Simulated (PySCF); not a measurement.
**Ionisation energy along the 7-electron series**

Calculated with PySCF 2.14 and a two-component X2C-1e Hamiltonian (Gaussian nucleus, no Breit or QED terms), each ion in its own even-tempered basis scaled to its charge; GMP2 freezes nothing and drops the highest virtual spinors. Values in eV. NIST values: (m) measured, (s) semi-empirical, (t) theoretical.

| ion | configuration | GHF (spin-free) | GMP2 (spin-free) | GHF (screened spin-orbit) | GMP2 (screened spin-orbit) | NIST |
| --- | --- | --- | --- | --- | --- | --- |
| Cm(89+) | [He] 2s2 2p3 | 30527.2 | 30527.8 | 29165.8 | 29166.5 | 29100 ± 300 (t) |
| Cf(91+) | [He] 2s2 2p3 | 31974.2 | 31974.9 | 30488.9 | 30489.7 | 30500 ± 300 (t) |

(1) Fill in the row of Bk(90+).

Results:

(1) configuration: [He] 2s2 2p3; GHF (spin-free): 31245.6; GMP2 (spin-free): 31246.3; GHF (screened spin-orbit): 29823.4; GMP2 (screened spin-orbit): 29824.2; NIST: 29800 ± 300 (t).
